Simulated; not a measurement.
Task: Neutral darmstadtium, 110 electrons, occupied as [Rn] 5f14 6d9 7s1 (a chosen configuration; the ground configuration is not known). Calculated with a radial shooting solver on a logarithmic mesh with Libxc functionals: scalar-relativistic Kohn-Sham, PBE, spin-polarised, spherical densities, point nucleus; open shells are filled with parallel spins first (spin-orbit coupling, left out, can overturn this in heavy ions). Some entries of the table are withheld. Estimate them.

| orbital | occ. | eigenvalue (eV) | <r^2> (bohr^2) | <r> (bohr) |
|---|---|---|---|---|
| 1s up | 1 | -184233.4 | 0.0001479 | 0.01007 |
| 1s down | 1 | -184233.4 | 0.0001479 | 0.01007 |
| 2s up | 1 | -37175.31 | 0.002160 | 0.04236 |
| 2s down | 1 | -37175.28 | 0.002160 | 0.04236 |
| 2p up | 3 | -28081.00 | 0.002233 | 0.04256 |
| 2p down | 3 | -28080.97 | 0.002233 | 0.04256 |
| 3s up | 1 | -9900.184 | 0.01406 | 0.1106 |
| 3s down | 1 | -9900.166 | 0.01406 | 0.1106 |
| 3p up | 3 | -7472.755 | 0.01680 | 0.1202 |
| 3p down | 3 | -7472.737 | 0.01680 | 0.1202 |
| 3d up | 5 | -5983.961 | 0.01432 | 0.1107 |
| 3d down | 5 | -5983.934 | 0.01432 | 0.1107 |
| 4s up | 1 | -2791.880 | 0.06297 | 0.2361 |
| 4s down | 1 | -2791.847 | 0.06297 | 0.2361 |
| 4p up | 3 | -2008.128 | 0.07956 | 0.2647 |
| 4p down | 3 | -2008.096 | 0.07956 | 0.2647 |
| 4d up | 5 | -1441.311 | 0.08582 | 0.2734 |
| 4d down | 5 | -1441.274 | 0.08582 | 0.2734 |
| 4f up | 7 | -906.9273 | 0.07805 | 0.2601 |
| 4f down | 7 | -906.8915 | 0.07805 | 0.2601 |
| 5s up | 1 | -705.3440 | 0.2451 | 0.4682 |
| 5s down | 1 | -705.2724 | 0.2451 | 0.4682 |
| 5p up | 3 | -446.9618 | 0.3295 | 0.5420 |
| 5p down | 3 | -446.8955 | 0.3295 | 0.5420 |
| 5d up | 5 | -242.7352 | 0.4267 | 0.6138 |
| 5d down | 5 | -242.6632 | 0.4266 | 0.6137 |
| 6s up | 1 | -119.4588 | 1.051 | 0.9710 |
| 6s down | 1 | -119.2157 | 1.048 | 0.9699 |
| 5f up | 7 | (1) | 0.6622 | 0.7526 |
| 5f down | 7 | (2) | 0.6602 | 0.7516 |
| 6p up | 3 | -52.8253 | 1.703 | 1.232 |
| 6p down | 3 | -52.3247 | 1.692 | 1.228 |
| 7s up | 1 | -8.5546 | 7.789 | 2.617 |
| 7s down | 0 | -7.5250 | 8.078 | 2.658 |
| 6d up | 5 | -6.0829 | 4.489 | 1.943 |
| 6d down | 4 | -5.1613 | 4.526 | 1.945 |

Result: 
(1) 5f up eigenvalue (eV): -55.6157
(2) 5f down eigenvalue (eV): -55.4859

Cost: the calculation behind this took 0.57 s of wall time on one thread (processor not recorded).
